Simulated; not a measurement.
Species: the curium ion Cm2+. Configuration: [Rn] 5f8 (the NIST ground configuration). Method: scalar-relativistic Kohn-Sham, PBE, spin-polarised, spherical densities, finite nucleus; open shells are filled with parallel spins first (spin-orbit coupling, left out, can overturn this in heavy ions); Fermi nuclear charge, rms radius 5.8153 fm; computed with a radial shooting solver on a logarithmic mesh with Libxc functionals.

Normalised radial functions P(r) = r R(r), r in bohr:

r         5d down    6s up  7s down
0.001342   0.0001   0.0915   0.0330
0.001848   0.0002   0.1077   0.0388
0.002524   0.0004   0.1230   0.0444
0.003476   0.0009   0.1353   0.0488
0.004749   0.0020   0.1396   0.0503
0.006488   0.0045   0.1301   0.0469
0.008935   0.0101   0.0982   0.0354
0.01221    0.0220   0.0392   0.0141
0.01681    0.0471  -0.0489  -0.0177
0.02297    0.0943  -0.1439  -0.0519
0.03163    0.1794  -0.2052  -0.0740
0.04321    0.3042  -0.1675  -0.0603
0.05903    0.4470  -0.0006  -0.0001
0.08129    0.5233   0.2230   0.0805
0.111      0.3835   0.2746   0.0987
0.1529    -0.0654  -0.0072  -0.0035
0.2089    -0.5922  -0.3642  -0.1315
0.2877    -0.6883  -0.2550  -0.0888
0.3931    -0.0387   0.3275   0.1223
0.537      0.9001   0.5595   0.1926
0.7395     1.3075  -0.0866  -0.0611
1.01       0.9626  -0.8760  -0.3115
1.391      0.4141  -0.9953  -0.1898
1.901      0.1077  -0.5792   0.2290
2.618      0.0143  -0.1837   0.5867
3.576      0.0009  -0.0314   0.6050
4.885      0.0000  -0.0024   0.3533
6.728      0.0000  -0.0001   0.1084
9.191      0.0000  0.0000   0.0164

5d down: eigenvalue -127.90 eV, 2 radial nodes at r = 0.147, 0.398 bohr, <r> = 0.805 bohr, 90 % of the charge inside 1.17 bohr. 6s up: eigenvalue -67.611 eV, 5 radial nodes at r = 0.0142, 0.0591, 0.152, 0.333, 0.717 bohr, <r> = 1.35 bohr, 90 % of the charge inside 1.92 bohr. 7s down (empty): eigenvalue -14.547 eV, 6 radial nodes at r = 0.0142, 0.0590, 0.152, 0.331, 0.698, 1.62 bohr, <r> = 3.43 bohr, 90 % of the charge inside 4.89 bohr.

Time and hardware: the run behind this took 0.34 s on one thread (processor not recorded).
